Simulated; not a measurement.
Computed with an electronic-structure code on PBE0-D4/def2-TZVP structures; ΔE is electronic, products minus reactants. CCSD(T)/CBS is the MP2 limit (def2-TZVPP, def2-QZVPP) plus CCSD(T) − MP2 in def2-TZVPP, frozen cores. DFT in def2-TZVPP. B3LYP here is the variant with VWN-RPA as its local correlation; programs differ in this. Each species was taken in one conformer, which may not be the lowest. Close contacts that the SMILES don't draw, and that count in the energies: Cl···Al 2.53 Å in `[AlH2][SiH2][SiH2]Cl`.

`[AlH2][SiH2][SiH2]Cl` + `CC(C)[O][AlH2]` → `[AlH2][O][SiH2][AlH2]` + `CC(C)[SiH2]Cl`  (redistribution)

(1) Is it downhill or uphill in electronic energy at CCSD(T)/CBS, and by how much? (Estimate.)

(2) What do these levels give: revPBE-D4, BLYP, r2SCAN, B3LYP, CCSD/def2-TZVPP, CCSD(T)/def2-TZVPP? (Estimate.)

Largest T1 diagnostic among the species: 0.013.

Results:

(1) The calculation gave: Downhill: ΔE = -1.37 eV.

(2) Computed: revPBE-D4 -1.06, BLYP -1.32, r2SCAN -1.21, B3LYP -1.38, CCSD/def2-TZVPP -1.42, CCSD(T)/def2-TZVPP -1.35 eV.

In def2-TZVPP, CCSD(T) changes the Hartree–Fock value by +0.36 eV (the triples alone add +0.07 eV) and MP2 changes it by +0.24 eV. At CCSD(T), def2-SVP lies +0.30 eV from the extrapolated value and def2-TZVPP +0.02 eV.

Wall times of runs on species here (10 to 14 atoms): revPBE-D4/def2-TZVPP single point (4 runs), 2.4 to 3.2 s each; CCSD(T)/def2-TZVPP single point (4 runs), 5.1 to 8.4 min each. They ran on 2 to 4 threads of various AMD EPYC and Arm Neoverse processors. The hosts were shared, and the program was a development build.
